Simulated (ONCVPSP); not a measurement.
**Building the ONCV potential for Np (Z = 93) (LDA (Perdew-Wang 92), scalar-relativistic).**

| Property | Result |
| --- | --- |
| Element | neptunium |
| Generator | ONCVPSP 4.0.1 |
| Type | optimised norm-conserving Vanderbilt (ONCV) |
| Functional | LDA (Perdew-Wang 92) |
| Relativity | scalar-relativistic |
| Frozen core | [Rn] |
| Valence charge | 7 |
| Reference configuration | 5f4 6d1 7s2 |
| Partial waves | 7s: rc 3.40 bohr, ncon 4, nbas 7, qcut 2.1 1/bohr, 3 projectors, debl 0.8 Ha; p scattering state at 0.28 Ha: rc 3.20 bohr, ncon 4, nbas 9, qcut 3 1/bohr, 2 projectors, debl 1.8 Ha; 6d: rc 4.00 bohr, ncon 5, nbas 10, qcut 4.7 1/bohr, 2 projectors, debl 0.4 Ha; 5f: rc 1.55 bohr, ncon 4, nbas 8, qcut 12.4 1/bohr, 2 projectors, debl 0.7 Ha |
| Local potential | polynomial inside 1.10 bohr (lpopt 5, dvloc0 1 Ha) |
| Core correction | Teter function, fcfact 3.5, rcfact 1.8 |

All-electron outer shells of the reference configuration (LDA (PZ), scalar-relativistic, ld1.x):

```json
{"shell": "6p", "level (eV)": "-24.13", "outermost node (bohr)": "0.87", "outermost maximum (bohr)": "1.58"}
{"shell": "7s", "level (eV)": "-4.48", "outermost node (bohr)": "1.71", "outermost maximum (bohr)": "3.38"}
{"shell": "5f", "level (eV)": "-4.41", "outermost node (bohr)": "0.43", "outermost maximum (bohr)": "1.02"}
{"shell": "6d", "level (eV)": "-2.42", "outermost node (bohr)": "1.05", "outermost maximum (bohr)": "2.38"}
```

Problem. Is a potential produced?

Solution. No. ONCVPSP 4.0.1 stopped with "ERROR pspot: first pseudo wave function has node, program will stop": the optimised pseudo-wave of the first projector has a node, so the radial equation cannot be inverted for a potential. It happened in the s channel.

Time and hardware: the ONCVPSP run behind this lasted 0.77 s of wall time on one thread (processor not recorded).
